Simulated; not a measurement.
Trial structure: TiH4, start shape: square planar.

```xyz
5

Ti     0.0000     0.0000     0.0000
H      1.8917     0.0000     0.0000
H      0.0000     1.8917     0.0000
H     -1.8917     0.0000     0.0000
H      0.0000    -1.8917     0.0000
```
Charge 0, spin multiplicity 1.

Problem. Where does a relaxation with frozen-core CCSD(T)/def2-TZVP, restricted take it?

Solution. After 4 energy evaluations the energy has fallen by 37.21 kJ/mol and the intended bonds are there, in a shape that is square planar. The end point (D4h): saddle of order 4, 1799i, 1280i, 1107i, 1107i cm⁻¹. The lowest imaginary mode moves mainly H2, H3, H4, H5. The symmetry of the start probably held the run here.
Displaced along the imaginary mode, the structure relaxes by a further 248.7 kJ/mol and now the bonds are those of the previous point, in a shape that is tetrahedral (now against before: H–Ti 1.70 against 1.75 Å; sorted bond angles differing by up to 70°). The end point (Td): minimum.

Final distances Ti1–H2 1.698 Å, Ti1–H3 1.698 Å, Ti1–H4 1.698 Å, Ti1–H5 1.698 Å; angles at Ti1 109, 109, 109, 109, 110, 110°.

Frozen core orbitals: 5, fewer than the noble-gas cores hold. Bonds are judged by distance (1.2 times the sum of covalent radii, 1.32 for bridging hydrogen, 1.5 where pieces are held stiffly; atoms across a flat four-ring of two O, N, S or halogen bridges, and doubly bridged s-block atoms, are not joined).
